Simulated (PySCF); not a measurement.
## A fit for the 17O shielding

GIAO PBE0/pcSseg-1 on GFN2-xTB geometries (PySCF, gas phase, non-relativistic):

```tsv
SMILES	IAO charge (e) of O	σ(O) (ppm)
CC(=O)N([SiH2]C#N)C1CC1	-0.490	-123.0
CC(=O)N([SiH2]C#N)C(C)C	-0.500	-108.0
C=CN([SiH2]C#N)C(C)=O	-0.480	-133.4
CC(=O)N(C)[SiH2]C#N	-0.493	-120.2
CCCN([SiH2]C#N)C(C)=O	-0.497	-117.6
CC(=O)N[SiH2]C#N	-0.478	-131.2
CCN([SiH2]C#N)C(C)=O	-0.496	-118.6
```

(1) Fit σ(O) as a line in the IAO charge of O. How well does it hold?

(2) A further member, `C=CCN([SiH2]C#N)C(C)=O`, has x = -0.494. What does the line predict, and what does the calculation give?

Answers

(1) σ = -594.4 − 963.6 x, with x in e; correlation -0.95, rms deviation 2.4 ppm, largest 4.6 ppm at `CC(=O)N([SiH2]C#N)C(C)C`. A charge says how many electrons sit at the atom, not how easily they circulate, so such a line holds only within like compounds.

(2) The line gives -118.4 ppm; the calculation -119.5 ppm, a difference of -1.1 ppm, within the usual scatter of the fit.

Cost: 8 timed runs behind this (PBE0/pcSseg-1 NMR shielding; inputs of 13 to 22 atoms) took 35 s to 1.9 min of wall time each (median 94 s), on one thread of Arm Neoverse N1. The hosts were shared with other jobs, which can slow a run.
